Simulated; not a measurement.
The numbers below are computed, except where a source is named.
All-electron atom: U+ in [Rn] 5f3 7s2.

Code: a radial shooting solver on a logarithmic mesh with Libxc functionals. Model: non-relativistic Kohn-Sham, LDA (Slater exchange, Perdew-Wang correlation), spin-polarised, spherical densities, point nucleus; open shells are filled with parallel spins first (spin-orbit coupling, left out, can overturn this in heavy ions); relativity is left out, which matters for an element this heavy.

Energy parts (eV):
total: -698194.13
kinetic: 698000.34
electron-nucleus: -1655803.16
Hartree: 271167.78
exchange-correlation: -11559.09

Orbitals (lengths in bohr, moments of r in powers of bohr):
orbital  occ.  eigenvalue (eV)      <r>       <r^4>
1s down     1        -100400.4  0.01644   3.283e-07
1s up       1        -100400.4  0.01644   3.283e-07
2s up       1        -17417.20  0.06882  0.00005138
2s down     1        -17417.17  0.06882  0.00005138
2p up       3        -16854.73  0.05802  0.00003183
2p down     3        -16854.71  0.05802  0.00003183
3s up       1        -4392.314   0.1714    0.001654
3s down     1        -4391.941   0.1714    0.001654
3p up       3        -4116.403   0.1625    0.001434
3p down     3        -4116.057   0.1625    0.001434
3d up       5        -3599.310   0.1408   0.0009158
3d down     5        -3599.046   0.1408   0.0009157
4s up       1        -1110.806   0.3661     0.03219
4s down     1        -1110.599   0.3661     0.03217
4p up       3        -983.6039   0.3655     0.03311
4p down     3        -983.3882   0.3655     0.03309
4d up       5        -746.0596   0.3617     0.03451
4d down     5        -745.8175   0.3617     0.03448
4f up       7        -416.9610   0.3488     0.03562
4f down     7        -416.6251   0.3487     0.03554
5s up       1        -248.6884   0.7569      0.5723
5s down     1        -247.2589   0.7559      0.5694
5p up       3        -199.5856   0.7897      0.6965
5p down     3        -198.0748   0.7886      0.6930
5d up       5        -113.8997   0.8803       1.160
5d down     5        -112.2305   0.8790       1.157
6s up       1         -44.4784    1.672       13.88
6s down     1         -43.1980    1.685       14.38
6p up       3         -30.5280    1.870       22.71
6p down     3         -29.4810    1.891       23.87
5f up       3         -18.6076    1.285       7.782
5f down     0         -16.9517    1.303       8.587
7s up       1          -9.0553    4.082       491.3
7s down     1          -8.9049    4.127       513.2

The highest occupied level is 7s down at -8.905 eV. The configuration is held as typed, so some empty levels lie below it. Virial ratio -V/T = 2.00028. The electron density at the nucleus is 5.613e+05 e/bohr^3. Spin moment in Bohr magnetons: 3. For comparison, the ionisation energy in NIST's Atomic Spectra Database is 11.6 eV (measured). In exact Kohn-Sham theory the highest level is minus the ionisation energy, but local and semilocal functionals leave it too shallow, through self-interaction and a potential that decays too fast; potentials with the right tail come closer.

The calculation behind this took 0.19 s (wall time) on one thread (processor not recorded).
